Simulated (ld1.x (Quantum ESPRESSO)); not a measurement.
# Np RRKJ: all-electron and pseudo phase curves

```json
{"Element": "neptunium (Np)", "Generator": "ld1.x (Quantum ESPRESSO) 7.5", "Type": "norm-conserving RRKJ (Kleinman–Bylander form)", "Functional": "LDA (PZ)", "Relativity": "scalar-relativistic", "Frozen core": "[Xe] 4f14 5d10", "Valence charge": "15", "Reference configuration": "5f4 6s2 6p6 6d1 7s0 7p0 (charge +2)", "Partial waves": "6s (bound): rc 2.50 bohr; 6p (bound): rc 2.65 bohr; 6d (bound): rc 3.60 bohr; 5f (bound): rc 1.30 bohr", "Local potential": "the f channel", "Core correction": "none", "rho0": "0.005"}
```

The phase is arctan(r·u′/u) with u = r·R(r), unwrapped; energies in Ry, scanned from -7 to 5 Ry. A pole is an energy at which the radial function vanishes at the test radius. The pseudo phase is shifted by a multiple of π to meet the all-electron one at the reference energy, and phase errors are pseudo minus all-electron; the curves can meet again beyond the range given. Levels narrower than the energy grid can be missing from the lists of poles. Where the grid stepped over a known ghost or core level, its pole and its step of π were put in at the level’s energy. n/a: not evaluated, since a narrow level or a reset projector energy made the automatic matching unsafe.

| channel | radius (bohr) | reference energy (Ry) | poles, all-electron | poles, pseudo | unbroken range about the reference energy with phases within 0.05 rad | phase error 1 Ry above the reference energy (rad) |
| --- | --- | --- | --- | --- | --- | --- |
| s | 3.90 | -4.67 | -0.39, 3.90 | -0.50, 2.77 | n/a | n/a |
| p | 3.90 | -2.75 | -2.73, 0.66 | -2.73, 0.56, 4.46 | below -0.9 | -0.001 |
| d | 3.90 | -1.07 | -0.81, 2.37 | -4.02, -0.81, 2.47 | -4.0 to 0.3 | +0.008 |
| f | 3.90 | -1.30 | -1.28, 1.19, 4.92 | -1.28, 1.19, 4.95 | below 2.8 | +0.001 |

Note: ghost states, extra bound levels that the all-electron valence spectrum of the same l lacks: s at -342.7 eV, p at -150.6 eV, d at -54.7 eV, s at -15.8 eV. A true bound ghost makes a file unfit for plane-wave use.

Phases in the s channel:

```json
{"E (Ry)": "-7.00", "all-electron": "1.462", "pseudo": "1.462"}
{"E (Ry)": "-6.74", "all-electron": "1.460", "pseudo": "1.460"}
{"E (Ry)": "-6.48", "all-electron": "1.457", "pseudo": "1.457"}
{"E (Ry)": "-6.22", "all-electron": "1.454", "pseudo": "1.454"}
{"E (Ry)": "-5.96", "all-electron": "1.450", "pseudo": "1.450"}
{"E (Ry)": "-5.70", "all-electron": "1.447", "pseudo": "1.447"}
{"E (Ry)": "-5.44", "all-electron": "1.442", "pseudo": "1.442"}
{"E (Ry)": "-5.18", "all-electron": "1.438", "pseudo": "1.438"}
{"E (Ry)": "-4.92", "all-electron": "1.431", "pseudo": "1.431"}
{"E (Ry)": "-4.66", "all-electron": "-1.676", "pseudo": "-1.676"}
{"E (Ry)": "-4.40", "all-electron": "-1.717", "pseudo": "-1.717"}
{"E (Ry)": "-4.14", "all-electron": "-1.725", "pseudo": "-1.725"}
{"E (Ry)": "-3.88", "all-electron": "-1.734", "pseudo": "-1.734"}
{"E (Ry)": "-3.62", "all-electron": "-1.744", "pseudo": "-1.744"}
{"E (Ry)": "-3.36", "all-electron": "-1.756", "pseudo": "-1.756"}
{"E (Ry)": "-3.10", "all-electron": "-1.770", "pseudo": "-1.770"}
{"E (Ry)": "-2.84", "all-electron": "-1.789", "pseudo": "-1.789"}
{"E (Ry)": "-2.58", "all-electron": "-1.815", "pseudo": "-1.815"}
{"E (Ry)": "-2.32", "all-electron": "-1.851", "pseudo": "-1.852"}
{"E (Ry)": "-2.06", "all-electron": "-1.909", "pseudo": "-1.912"}
{"E (Ry)": "-1.80", "all-electron": "-2.019", "pseudo": "-2.027"}
{"E (Ry)": "-1.54", "all-electron": "-2.306", "pseudo": "-2.349"}
{"E (Ry)": "-1.28", "all-electron": "-3.390", "pseudo": "-3.577"}
{"E (Ry)": "-1.02", "all-electron": "-4.325", "pseudo": "-4.397"}
{"E (Ry)": "-0.76", "all-electron": "-4.575", "pseudo": "-4.614"}
{"E (Ry)": "-0.50", "all-electron": "-4.682", "pseudo": "-4.713"}
{"E (Ry)": "-0.24", "all-electron": "-4.747", "pseudo": "-4.779"}
{"E (Ry)": "0.02", "all-electron": "-4.799", "pseudo": "-4.837"}
{"E (Ry)": "0.28", "all-electron": "-4.848", "pseudo": "-4.903"}
{"E (Ry)": "0.54", "all-electron": "-4.906", "pseudo": "-5.000"}
{"E (Ry)": "0.80", "all-electron": "-4.988", "pseudo": "-5.197"}
{"E (Ry)": "1.06", "all-electron": "-5.134", "pseudo": "-5.839"}
{"E (Ry)": "1.32", "all-electron": "-5.496", "pseudo": "-7.101"}
{"E (Ry)": "1.58", "all-electron": "-6.521", "pseudo": "-7.524"}
{"E (Ry)": "1.84", "all-electron": "-7.293", "pseudo": "-7.671"}
{"E (Ry)": "2.10", "all-electron": "-7.546", "pseudo": "-7.747"}
{"E (Ry)": "2.36", "all-electron": "-7.657", "pseudo": "-7.797"}
{"E (Ry)": "2.62", "all-electron": "-7.721", "pseudo": "-7.834"}
{"E (Ry)": "2.88", "all-electron": "-7.763", "pseudo": "-7.867"}
{"E (Ry)": "3.14", "all-electron": "-7.793", "pseudo": "-7.899"}
{"E (Ry)": "3.40", "all-electron": "-7.817", "pseudo": "-7.937"}
{"E (Ry)": "3.66", "all-electron": "-7.838", "pseudo": "-7.990"}
{"E (Ry)": "3.92", "all-electron": "-7.856", "pseudo": "-8.085"}
{"E (Ry)": "4.18", "all-electron": "-7.872", "pseudo": "-8.361"}
{"E (Ry)": "4.44", "all-electron": "-7.889", "pseudo": "-9.870"}
{"E (Ry)": "4.70", "all-electron": "-7.906", "pseudo": "-10.657"}
{"E (Ry)": "4.96", "all-electron": "-7.925", "pseudo": "-10.818"}
```

The phases are scanned on a grid, which can step over a narrow ghost, so a range of agreement may be shorter than given.

Timing: the calculation behind this took 5.6 s on one thread (processor not recorded).
